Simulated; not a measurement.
Species: the bohrium ion Bh+. Configuration: [Rn] 5f14 6d4 7s2. All-electron calculation, scalar-relativistic Kohn-Sham, SOGGA, spin-polarised, spherical densities, point nucleus; open shells are filled with parallel spins first (spin-orbit coupling, left out, can overturn this in heavy ions). Program: a radial shooting solver on a logarithmic mesh with Libxc functionals. Some entries of the table are withheld. Estimate them.

orbital  occ.  eigenvalue (eV)  <r> (bohr)
1s down     1        -170750.0     0.01063
1s up       1        -170750.0     0.01063
2s up       1        -34004.04     0.04464
2s down     1        -34003.94     0.04464
2p up       3        -26211.72     0.04412
2p down     3        -26211.63     0.04412
3s up       1        -8992.178      0.1161
3s down     1        -8992.144      0.1161
3p up       3        -6901.882      0.1247
3p down     3        -6901.848      0.1247
3d up       5        -5536.004      0.1146
3d down     5        -5535.940      0.1146
4s up       1        -2501.677      0.2483
4s down     1        -2501.600      0.2483
4p up       3        -1825.453      0.2758
4p down     3        -1825.381      0.2758
4d up       5        -1305.144      0.2848
4d down     5        -1305.059      0.2847
4f up       7        -803.4062      0.2720
4f down     7        -803.3270      0.2720
5s up       1        -620.9209      0.4951
5s down     1        -620.7393      0.4951
5p up       3        -399.5354      0.5697
5p down     3        -399.3772      0.5697
5d up       5        -214.7452      0.6493
5d down     5        -214.5830      0.6490
6s up       1        -108.1006       1.051
6s down     1        -107.1956       1.045
6p up       3         -53.7376       1.332
6p down     3         -51.9513       1.320
5f up       7         -45.6239      0.8328
5f down     7         -45.1724      0.8269
7s up       1         -15.7612       2.639
6d up       4         -13.8429       2.031
7s down     1         -13.7010       2.737
6d down     0         -11.4293       2.078
7p up       0          -7.2763         (1)
7p down     0          -6.2514         (2)

Answer. 
(1) 7p up <r> (bohr): 3.779
(2) 7p down <r> (bohr): 4.050

The run behind this took 0.58 s of wall time on one thread (processor not recorded).
